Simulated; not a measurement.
Program: an electronic-structure code. Geometries: PBE0-D4/def2-TZVP. ΔE: electronic, gas phase. CCSD(T)/CBS adds triple-zeta CCSD(T) − MP2 to the extrapolated MP2 energy (def2 sets, frozen cores). DFT in def2-TZVPP. Elements past krypton have def2 core potentials. For Sn outer-core shells are correlated without core-valence functions, which leaves a few kJ/mol of doubt a bond. One conformer a species, not always the lowest.

Consider the formal exchange of groups at a B–C bond: `BC(F)C[SiH3]` + `[SiH3][SnH3]` → `[BH2][SnH2][SiH3]` + `FCC[SiH3]`.

CCSD(T)/CBS gives +1.4 kJ/mol.

(1) Another level gave +17.3 kJ/mol. Which?
A. B2PLYP/def2-TZVPP
B. r2SCAN-D4/def2-TZVPP
C. B97M-V/def2-TZVPP
D. LDA (SPW92)/def2-TZVPP

Largest T1 diagnostic among the species: 0.014.

Answers

(1) C. B97M-V 17.3, B2PLYP 5.2, LDA (SPW92) 22.1, r2SCAN-D4 11.0 kJ/mol.

In def2-TZVPP, CCSD(T) changes the Hartree–Fock value by +5.8 kJ/mol (the triples alone add +1.8 kJ/mol) and MP2 changes it by +6.1 kJ/mol. Leaving LDA and LC-ωPBE aside and taking each functional with its dispersion term where it has one, the values, not all of them listed here, spread over 12.2 kJ/mol, from PBE-QIDH to B97M-V. LDA lies +14.8 kJ/mol from PBE without D4. At CCSD(T), def2-SVP lies +8.6 kJ/mol from the extrapolated value and def2-TZVPP +2.1 kJ/mol.

CCSD(T)/CBS has its own doubt, a few kJ/mol and more with outer-core shells, so smaller differences from it don't rank the levels.

Wall times of runs on species here (8 to 13 atoms): LC-wPBE/def2-TZVPP single point (3 runs), 3.5 to 5 s each; CCSD(T)/def2-SVP single point (4 runs), 3.1 to 11 s each; PBE0-D4/def2-TZVP relaxation (4 runs), 20 to 96 s each; CCSD(T)/def2-TZVPP single point (4 runs), 69 s to 9.1 min each. They ran on 2 to 4 threads of Arm Neoverse V1 or Arm Neoverse V2 (where recorded). Some hosts were shared, so the times are rough. The program was a development build.
